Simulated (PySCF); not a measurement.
Isomers of C5H10F2OSi and their computed core-level spectra.

The calculation used delta-SCF UKS SCAN, pcX-2 on the ionised atom, pcseg-1 elsewhere, spin-free X2C in PySCF. Geometries: PBE0-D3(BJ)/def2-SVP; isolated species, one conformer each.

Line lists (1s up to Mg, 2p3/2 beyond; areas count atoms within a level, one atom standing for each set equivalent by bonding):
1. C 1s: 290.28 (area 2), 292.07 (area 2), 294.72 (area 1) eV; O 1s: 538.16 eV; F 1s: 692.88 eV; Si 2p3/2: 106.54 eV
2. C 1s: 290.05 (area 1), 290.65 (area 1), 290.74 (area 1), 292.04 (area 1), 295.68 (area 1) eV; O 1s: 537.59 eV; F 1s: 693.08 (area 1), 693.09 (area 1) eV; Si 2p3/2: 106.85 eV
3. C 1s: 290.07 (area 2), 292.09 (area 1), 292.41 (area 1), 295.34 (area 1) eV; O 1s: 538.37 eV; F 1s: 693.10 eV; Si 2p3/2: 106.55 eV
4. C 1s: 290.37 (area 1), 290.66 (area 1), 292.37 (area 1), 292.49 (area 1), 294.49 (area 1) eV; O 1s: 538.68 eV; F 1s: 692.38 (area 1), 692.42 (area 1) eV; Si 2p3/2: 106.71 eV

Structures:
A. `C[C@@H]1C[SiH2][C@@H](F)[C@H](F)O1`
B. `FC(F)C[Si@@H]1CCCO1`
C. `[SiH]1(CCOCC1)C(F)F`
D. `COC1(C(F)F)C[SiH2]C1`

Problem. Which list belongs to which compound?

Solution. 
- 1 = C: no other candidate has these counts of sites. C 1s: 290.28 sp3 carbon bound to silicon (×2), 292.07 sp3 carbon bound to oxygen (×2), 294.72 CHF2 carbon; O 1s: 538.16 cyclic ether oxygen; F 1s: 692.88 fluorine of a CF2 group (×2); Si 2p3/2: 106.54 SiH silicon.
- 2 = B: another candidate has the same counts of sites, so positions decide. C 1s: 290.05 sp3 carbon bound to silicon, 290.65 sp3 carbon bound to silicon, 290.74 ring CH2 carbon, 292.04 sp3 carbon bound to oxygen, 295.68 CHF2 carbon; O 1s: 537.59 silyl ether oxygen; F 1s: 693.08 fluorine of a CF2 group, 693.09 fluorine of a CF2 group; Si 2p3/2: 106.85 oxygen-bound silicon.
- 3 = D: no other candidate has these counts of sites. C 1s: 290.07 sp3 carbon bound to silicon (×2), 292.09 methoxy carbon, 292.41 sp3 carbon bound to oxygen, 295.34 CHF2 carbon; O 1s: 538.37 ether oxygen; F 1s: 693.10 fluorine of a CF2 group (×2); Si 2p3/2: 106.55 SiH2 silicon.
- 4 = A: another candidate has the same counts of sites, so positions decide. C 1s: 290.37 sp3 carbon bound to silicon, 290.66 methyl carbon, 292.37 sp3 carbon bound to oxygen, 292.49 sp3 C–F carbon, 294.49 sp3 C–F carbon; O 1s: 538.68 cyclic ether oxygen; F 1s: 692.38 alkyl fluorine, 692.42 alkyl fluorine; Si 2p3/2: 106.71 SiH2 silicon.

Spin–orbit and ligand-field terms were added within each 2p shell after the spin-free SCF.

Cost: 4 timed runs behind this (inputs of 19 atoms) needed 2.4 to 4.2 min of wall time each, on one thread of various Arm Neoverse and Intel Xeon processors. The hosts were shared, so the times are rough.
